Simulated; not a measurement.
One start relaxed at several levels (unnamed code in def2-TZVP; correlated levels with the program's default frozen cores; the program runs unrestricted): [FGe]+, multiplicity 3.

```xyz
2

F      0.0656    -0.0335    -0.8466
Ge    -0.0656     0.0335     0.8466
```
Charge +1, spin multiplicity 3.

CCSD(T) started from a stationary point reached with PBE0/def2-TZVP. Bonds are judged by distance (1.2 times the sum of covalent radii, 1.32 for bridging hydrogen, 1.5 where pieces are held stiffly; atoms across a flat four-ring of two O, N, S or halogen bridges, and doubly bridged s-block atoms, are not joined).

The multiplicity alone is fixed; the levels may sit in different spatial states.

```
level         first stationary point  lowering from it (kcal/mol)  final structure  point group  F–Ge bonds (Å)  lowest mode (cm⁻¹)  rough cost (core-s, shared machine)
------------  ----------------------  ---------------------------  ---------------  -----------  --------------  ------------------  -----------------------------------
PBE                          minimum                          0.0       same bonds          C∞v           1.744                 615                                   20
r2SCAN                       minimum                          0.0       same bonds          C∞v           1.706                 688                                   20
B3LYP (VWN5)                 minimum                          0.0       same bonds          C∞v           1.744                 577                                   30
PBE0                         minimum                          0.0       same bonds          C∞v           1.713                 651                                   20
CCSD(T)                      minimum                          0.0       same bonds          C∞v           1.698                 714      1000 (from a pre-relaxed start)
```

PBE: At this level the state lies 115.5 kcal/mol above the end found at multiplicity 1.
PBE: At the end point <S²> = 2.00.
r2SCAN: At this level the state lies 110.8 kcal/mol above the end found at multiplicity 1.
r2SCAN, B3LYP (VWN5), PBE0: At the end point <S²> = 2.01.
B3LYP (VWN5): At this level the state lies 117.8 kcal/mol above the end found at multiplicity 1.
PBE0: At this level the state lies 112.8 kcal/mol above the end found at multiplicity 1.
CCSD(T): At this level the state lies 113.8 kcal/mol above the end found at multiplicity 1.
CCSD(T): At the end point <S²> of the reference = 2.01.
